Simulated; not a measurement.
Gas-phase electronic energies from the program, PBE0-D4/def2-TZVP geometries. CBS: MP2 limit from def2 TZ/QZ plus the TZ coupled-cluster correction, frozen cores. This one scheme is used for every species. Functionals use def2-TZVPP. HSE06 is defined as in plane-wave codes. Each species was taken in one conformer, which may not be the lowest.

Consider the ligand exchange at a B–S bond: `BSBS` + CH₃OH → `COBS` + `BS`.

```json
{"level": "PBE-D4", "ΔE (kJ/mol)": "-68.7", "difference from CCSD(T)/CBS": "2.1"}
{"level": "revPBE-D4", "ΔE (kJ/mol)": "-65.2", "difference from CCSD(T)/CBS": "5.6"}
{"level": "HSE06-D4", "ΔE (kJ/mol)": "-68.7", "difference from CCSD(T)/CBS": "2.1"}
{"level": "CAM-B3LYP-D4", "ΔE (kJ/mol)": "-84.1", "difference from CCSD(T)/CBS": "-13.3"}
{"level": "r2SCAN0", "ΔE (kJ/mol)": "-73.8", "difference from CCSD(T)/CBS": "-3.0"}
{"level": "LC-ωPBE", "ΔE (kJ/mol)": "-76.1", "difference from CCSD(T)/CBS": "-5.3"}
{"level": "RPA@PBE/def2-TZVPP", "ΔE (kJ/mol)": "-76.2", "difference from CCSD(T)/CBS": "-5.4"}
{"level": "HF/def2-SVP", "ΔE (kJ/mol)": "-92.5", "difference from CCSD(T)/CBS": "-21.7"}
{"level": "CCSD/def2-TZVPP", "ΔE (kJ/mol)": "-76.9", "difference from CCSD(T)/CBS": "-6.1"}
{"level": "MP2/CBS(def2)", "ΔE (kJ/mol)": "-65.4", "difference from CCSD(T)/CBS": "5.4"}
{"level": "CCSD(T)/CBS", "ΔE (kJ/mol)": "-70.8", "difference from CCSD(T)/CBS": "0"}
```

Largest T1 diagnostic among the species: 0.015.

The D4 term adds +3.6 kJ/mol with B3LYP and +1.8 kJ/mol with PBE0; it sums over pairs of atoms, weighted by their polarisabilities, and B3LYP, whose exchange is more repulsive, gets the larger term. In def2-TZVPP, CCSD(T) changes the Hartree–Fock value by +10.6 kJ/mol (the triples alone add +2.2 kJ/mol) and MP2 changes it by +15.9 kJ/mol.

B3LYP here is the variant with VWN-RPA as its local correlation; programs differ in this.

CCSD(T)/CBS has its own doubt, a few kJ/mol and more with outer-core shells, so smaller differences from it don't rank the levels.

Wall times of runs on species here (5 to 9 atoms): CCSD(T)/def2-SVP single point (4 runs), 0.3 to 2.8 s each; PBE-D4/def2-TZVPP single point (4 runs), 0.66 to 3 s each; CAM-B3LYP-D4/def2-TZVPP single point (4 runs), 0.75 to 3.7 s each; B3LYP-D4/def2-TZVPP single point (4 runs), 0.75 to 5.5 s each; PBE0-D4/def2-TZVP relaxation (4 runs), 4.1 to 24 s each; PBE0-D4/def2-TZVP vibrational analysis (4 runs), 8 s to 2 min each. They ran on 2 threads of AMD EPYC 7R13 or Intel Xeon Platinum 8124M (where recorded). Some hosts were shared, so the times are rough. The program was a development build.
